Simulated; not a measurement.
Born–Oppenheimer molecular dynamics of CH₈ClNSi (12 atoms, charge 0, multiplicity 1). It starts at the highest image of a converged band, a first-order saddle point between two minima.

These are results of RKS PBE/def2-SVP, not measurements.

```json
{
  "ensemble": "NVE (velocity Verlet)",
  "time step": "0.5 fs",
  "steps asked": "200",
  "starting velocities drawn for": "300 K",
  "seed": "7655"
}
```

First frame:

```xyz
12
Properties=species:S:1:pos:R:3
Si -0.897 0.904 0.685
N -0.043 -0.695 0.119
C 0.596 -0.618 -1.215
H -2.190 0.695 -0.093
H -0.277 2.127 0.104
H -1.273 0.831 2.125
H 0.763 -0.636 0.883
Cl 1.667 0.686 1.794
H -0.658 -1.519 0.212
H 1.407 0.132 -1.130
H -0.130 -0.310 -1.993
H 1.037 -1.595 -1.490
```

Question: What does the run give?

Answer: The run went to its last step.

```
steps done                                               : 200
time covered                                             : 100 fs
mean temperature over the second half                    : 208 K
spread of the potential energy over the second half      : 5.9 meV per atom
mean potential energy of the second half above the start : 10.0 meV per atom
```

The conserved energy stayed within 0.14 meV per atom of its start (net change 0.14 meV per atom), so the integration is sound. A run of 0.1 ps of so small a system gives no equilibrium averages. The orbitals stay closed-shell, which can raise the energy where a bond breaks towards radicals; this wasn't checked here.

Question: What happens to the structure?

Answer: The step under study would form Si1–Cl8, N2–H7 and break Si1–N2, H7–Cl8. These pairs go: Si1–Cl8 2.80 → 3.39 Å, N2–H7 1.11 → 1.75 Å, Si1–N2 1.90 → 1.81 Å, H7–Cl8 1.84 → 1.39 Å. In the last frame they stand as before the step (other bonds may differ from the relaxed reactants and products). It ends as CH7NSi + ClH. Pairs count as bonded within 1.25 times the sum of covalent radii (0.12 Å more for H–H). This is one draw of velocities; another would differ in detail.

Question: How do temperature and energy run in time?

Answer: 
```tsv
time (fs)	T (K)	potential energy less start (eV)	conserved less start (meV/atom)
0.0	300	0.000	0.00
5.0	194	0.138	0.05
10.0	173	0.164	0.05
15.0	172	0.166	0.04
20.0	130	0.221	0.08
25.0	141	0.206	0.09
30.0	127	0.224	0.09
35.0	156	0.187	0.10
40.0	127	0.225	0.10
45.0	167	0.173	0.08
50.0	185	0.150	0.07
55.0	155	0.188	0.07
60.0	215	0.110	0.04
65.0	150	0.195	0.05
70.0	140	0.207	0.07
75.0	210	0.117	0.06
80.0	239	0.080	0.07
85.0	225	0.099	0.11
90.0	268	0.043	0.11
95.0	268	0.043	0.12
100.0	226	0.098	0.14
```

The run took 10 min on 2 threads of Arm Neoverse N1 (shared host), peak memory 0.15 GiB.
